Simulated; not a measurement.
Someone proposes this structure and relaxes it. Ta(O)Cl3, multiplicity 3.

```xyz
5

Ta     0.1191     0.0618    -0.1087
O      1.2583     0.7348    -1.1933
Cl     1.0433    -0.9122     1.6139
Cl    -1.2080    -1.4359    -1.0390
Cl    -1.2127     1.5515     0.7271
```
Charge 0, spin multiplicity 3.

Q: Where does a relaxation with PBE0/def2-TZVP with def2 ECPs, unrestricted take it?

A: After 12 energy evaluations the energy has fallen by 147.2 kJ/mol and the intended bonds are there, in a shape that is four-coordinate with largest angles of 136° and 130°. The end point (C1): minimum.

Final geometry:
```xyz
5

Ta     0.0327    -0.1119     0.0491
O      1.2165     1.1177    -0.7666
Cl     1.4188    -1.2549     1.4509
Cl    -1.4552    -1.5812    -0.8893
Cl    -1.2129     1.8304     0.1560
```

At this level the state lies 384.2 kJ/mol above the end found at multiplicity 1. At the end point <S²> = 2.01. Spin–orbit coupling is left out, which matters for heavy atoms. Bonds are judged by distance (1.2 times the sum of covalent radii, 1.32 for bridging hydrogen, 1.5 where pieces are held stiffly; atoms across a flat four-ring of two O, N, S or halogen bridges, and doubly bridged s-block atoms, are not joined).
